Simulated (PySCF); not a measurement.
Structure problem from calculated spectra and properties.

Elements present: C, H, O and S. Monoisotopic mass: 154.0452 u.

* NMR, other nuclei: isotropic shieldings of nuclei other than C and H, by class: 249 (1 O), 157 (1 S) ppm [GIAO PBE0/pcSseg-1]
* 13C NMR: chemical shifts (computed TMS as zero) by class: 137.6 (1 C), 134.9 (2 C), 134.5 (2 C), 133.2 (1 C), 71.9 (1 C), 43.6 (1 C) ppm [GIAO PBE0/pcSseg-1]
* 1H NMR: chemical shifts (computed TMS as zero) by class: 7.67 (2 H), 7.59 (1 H), 7.49 (2 H), 4.52 (1 H), 3.49 (1 H), 1.93 (3 H) ppm [GIAO PBE0/pcSseg-1]
* Rotational structure: rotational constants A, B, C: 2.841, 0.653, 0.616 GHz [GFN2-xTB]
* Dipole: 3.97 D [PBE0/pcSseg-1]

Electronic properties: PySCF, gas phase, density fitting. Levels stand in brackets. Isolated species at its GFN2-xTB geometry (one conformer only). Each NMR value is the plain mean over a class of atoms that symmetry, rotation or inversion makes alike.

**Question.** Which formula fits the mass and the elements?

**Answer.** C8H10OS (calculated 154.0452). No other formula that holds each of these elements comes within 0.0003 u with a fitting electron parity and a possible valence count.

**Question.** What is the compound? Reason from the data.

**Answer.** Numbering: `[CH3:1][S@@:2](=[O:3])[CH2:4][c:5]1[cH:6][cH:7][cH:8][cH:9][cH:10]1`. 8 carbons fall into 6 classes; from least to most shielded: substituted aromatic carbon [C5] (137.6 ppm), aromatic CH carbon [C7/C9] (134.9 ppm, 2 C), aromatic CH carbon [C6/C10] (134.5 ppm, 2 C), aromatic CH carbon [C8] (133.2 ppm), chain sp3 carbon bound to sulfur [C4] (71.9 ppm), S-methyl carbon [C1] (43.6 ppm). Hydrogen classes from least to most shielded: 2 H on the meta carbons, C7/C9 (7.67 ppm), 1 H on the para carbon, C8 (7.59 ppm), 2 H on the ortho carbons, C6/C10 (7.49 ppm), 1 H on an sp3 carbon bound to sulfur, C4 (4.52 ppm), 1 H on an sp3 carbon bound to sulfur, C4 (3.49 ppm), 3 H on an S-methyl carbon, C1 (1.93 ppm, a mean of values up to 0.9 ppm apart in this geometry). The other shieldings belong to: 249 ppm, sulfinyl oxygen [O3]; 157 ppm, sulfinyl sulfur [S2]. The optimised geometry has point group C1 and is an asymmetric top. Structure: `C[S@@](=O)Cc1ccccc1`. Computed isomers that give other values at the same levels: `Cc1ccc([S@@](C)=O)cc1` (13C chemical shifts (computed TMS as zero) by class: 156.7 (1 C), 145.8 (1 C), 134.7 (2 C), 128.2 (2 C), 53.2 (1 C), 24.0 (1 C) ppm); `COc1cccc(SC)c1` (13C chemical shifts (computed TMS as zero) by class: 166.6 (1 C), 149.4 (1 C), 135.5 (1 C), 119.1 (1 C), 116.6 (1 C), 108.9 (1 C), 55.7 (1 C), 18.8 (1 C) ppm); `C[S@@](=O)[C@H]1[C@H]2C=C[C@@H]1C=C2` (13C chemical shifts (computed TMS as zero) by class: 154.3 (1 C), 154.2 (1 C), 153.0 (1 C), 152.8 (1 C), 120.0 (1 C), 54.8 (1 C), 53.9 (1 C), 42.6 (1 C) ppm). The assignments are read from this structure; whether some other isomer fits the data as well wasn't checked. The mirror image fits equally.

Conformer computed: `[CH3:1][S@@:2](=[O:3])[CH2:4][c:5]1[cH:6][cH:7][cH:8][cH:9][cH:10]1`: C1–S2–C4–C5 64°, S2–C4–C5–C6 -114°.

Time and hardware: 4 timed runs behind this (PBE0/pcSseg-1 NMR shielding; inputs of 20 atoms) needed 38 to 54 s of wall time each, on one thread of Arm Neoverse V1 or Arm Neoverse V2 (where recorded). Some hosts were shared with other jobs.
